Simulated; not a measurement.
Consider the substitution at a C–C bond: `CC(C)I` + `BC(=O)O` → `BC(=O)OC` + `CCI`.

Calculated with an electronic-structure code (gas phase, PBE0-D4/def2-TZVP geometries, no zero-point term in ΔE). CCSD(T)/CBS adds triple-zeta CCSD(T) − MP2 to the extrapolated MP2 energy (def2 sets, frozen cores). Functionals use def2-TZVPP. Elements past krypton have def2 core potentials. For I outer-core shells are correlated without core-valence functions, which leaves a few kJ/mol of doubt a bond. Each species was taken in one conformer, which may not be the lowest.

```tsv
level	ΔE (kJ/mol)
LDA (SPW92)	52.1
r2SCAN	46.8
```

Q: What does CCSD(T)/CBS give? (Estimate.)

A: the program gave: +51.6 kJ/mol. The listed levels differ from it by 0.5, -4.8 kJ/mol.

Largest T1 diagnostic among the species: 0.019.

Leaving LDA and LC-ωPBE aside and taking each functional with its dispersion term where it has one, the values, not all of them listed here, spread over 9.5 kJ/mol, from BLYP-D4 to PBE-QIDH. LDA lies +6.6 kJ/mol from PBE without D4. The D4 term adds +4.6 kJ/mol with B3LYP and +2.4 kJ/mol with PBE0; it sums over pairs of atoms, weighted by their polarisabilities, and B3LYP, whose exchange is more repulsive, gets the larger term. From BLYP to BHLYP (50 % exact exchange), in def2-TZVPP and without D4, ΔE moves by +3.9 kJ/mol.

B3LYP here is the variant with VWN-RPA as its local correlation; programs differ in this.

CCSD(T)/CBS has its own doubt, a few kJ/mol and more with outer-core shells, so smaller differences from it don't rank the levels.

Wall times of runs on species here (7 to 11 atoms): BLYP-D4/def2-TZVPP single point (4 runs), 1.1 to 1.9 s each; PBE0-D4/def2-TZVPP single point (4 runs), 1.5 to 2.4 s each; PBE0-D4/def2-TZVP relaxation (4 runs), 8.5 to 35 s each; PBE0-D4/def2-TZVP vibrational analysis (4 runs), 51 s to 2.3 min each. They ran on 2 to 4 threads of various Arm Neoverse and Intel Xeon processors. The hosts were shared, so the times are rough. The program was a development build.
